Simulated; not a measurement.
B II, configuration 1s1 2s2 3s1 (not the ground configuration). Method: non-relativistic Kohn-Sham, r2SCAN, spin-polarised, spherical densities, point nucleus; open shells are filled with parallel spins first; meta-GGA in the generalised Kohn-Sham scheme; computed with a radial shooting solver on a logarithmic mesh with Libxc functionals.

Unscreened Slater integrals over Kohn-Sham orbitals (hartree). They are taken over the spin-up orbitals.

| integral | value |
|---|---|
| F0(3s,3s) | 0.20998 |
| F0(3s,2s) | 0.26944 |
| G0(3s,2s) | 0.017310 |
| F0(3s,1s) | 0.29822 |
| G0(3s,1s) | 0.0089543 |
| F0(2s,2s) | 0.62427 |
| F0(2s,1s) | 0.87263 |
| G0(2s,1s) | 0.072779 |
| F0(1s,1s) | 3.0954 |

The run behind this took 0.1 s of wall time on one thread (processor not recorded).
